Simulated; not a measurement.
Re66+, configuration [He] 2s1.5 2p5 3d0.5 (fractional occupations, a model configuration).

Method: Dirac Kohn-Sham, PBE, spin-unpolarised, spherical densities, point nucleus; open shells are shared between the two j in proportion to 2j + 1; computed with a radial shooting solver on a logarithmic mesh with Libxc functionals.

Energy parts (eV):
| part | energy |
|---|---|
| total | -288264.30 |
| kinetic | 336704.88 |
| electron-nucleus | -639685.44 |
| Hartree | 18067.33 |
| exchange-correlation | -3351.08 |

Orbitals (lengths in bohr, moments of r in powers of bohr):
orbital     occ.  eigenvalue (eV)       <r^4>  small-component weight
1s1/2          2        -78020.60   5.404e-07                8.04e-02
2s1/2        1.5        -18270.87  0.00007278                1.90e-02
2p1/2    1.66667        -17871.51  0.00004283                1.90e-02
2p3/2    3.33333        -16349.69  0.00006196                1.72e-02
3s1/2          0        -7641.454    0.001854                7.77e-03
3p1/2          0        -7504.696    0.001517                7.70e-03
3p3/2          0        -7080.458    0.001923                7.23e-03
3d3/2        0.2        -6922.617    0.001080                7.04e-03
3d5/2        0.3        -6817.476    0.001164                6.92e-03

The highest occupied level is 3d5/2 at -6817.5 eV. The configuration is held as typed, so some empty levels lie below it. The density falls to 0.001 e/bohr^3 at r = 0.45 bohr. Summed over all electrons, <r^2> = 0.05039 bohr^2, which gives a Langevin (diamagnetic) susceptibility term of -0.0399 x 10^-6 cm^3/mol.

The calculation behind this took 0.1 s (wall time) on one thread (processor not recorded).
